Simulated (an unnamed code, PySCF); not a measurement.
Energy difference R1 → P1, each structure at its B3LYP-D3(BJ)/def2-TZVP stationary point, reached from a drawn start; harmonic modes at that level show minima.
R1, BFH6OSi (SMILES BO[SiH3].F) (charge 0, multiplicity 1):
```
atom    x (Å)    y (Å)    z (Å)
----  -------  -------  -------
Si    -1.3635   0.1835   0.1390
O      0.3015  -0.0208  -0.0206
B      1.3368   0.7683   0.3711
H     -1.8686  -0.9587   0.9214
H     -1.9331   0.1877  -1.2201
H     -1.6152   1.4634   0.8315
H      1.1093   1.7992   0.9307
H      2.4405   0.3898   0.1347
F      0.8526  -2.3171  -1.2651
H      0.7396  -1.4952  -0.8225
```
P1, BFH6OSi (SMILES BO.F[SiH3]) (charge 0, multiplicity 1, Z-matrix in Å and degrees):
```
F
Si 1 1.6210
H 2 1.4739 1 107.73
H 2 1.4740 3 111.62 1 118.08
H 2 1.4756 3 111.29 4 124.99
H 1 1.9440 2 130.31 3 60.22
O 6 0.9672 1 160.24 2 -0.03
B 7 1.3450 6 113.56 1 0.08
H 8 1.1928 7 117.70 6 -180.00
H 8 1.2011 9 121.68 7 179.99
```

P less R. No zero-point or thermal terms. One arrangement of each flexible species, with no search for the lowest. No counterpoise correction.

Frozen-core correlation throughout. CBS(a, b) extrapolates the correlation energy as X⁻³ and adds the Hartree–Fock energy of set b.

The values were computed with the unnamed code with Gaussian orbitals; PySCF for the D3/D4 terms. All values are computed, each at the level named.

The comparison value is -8.31 kcal/mol (MP2/CBS(aug-cc-pV(T+d)Z, aug-cc-pV(Q+d)Z) + ΔCCSD(T)/aug-cc-pV(T+d)Z). It is a level with limits of its own, not the exact answer.

Q: Order these levels by how close they come to the comparison value for the reaction energy, closest first: HF/aug-cc-pV(D+d)Z, r2SCAN/def2-TZVPPD, PBE0-D3(BJ)/def2-TZVPPD, BLYP-D3(BJ)/def2-TZVPPD. Give each level's value less the comparison value.

A: BLYP-D3(BJ)/def2-TZVPPD (-0.05 kcal/mol), PBE0-D3(BJ)/def2-TZVPPD (0.27 kcal/mol), r2SCAN/def2-TZVPPD (-0.83 kcal/mol), HF/aug-cc-pV(D+d)Z (-2.40 kcal/mol)
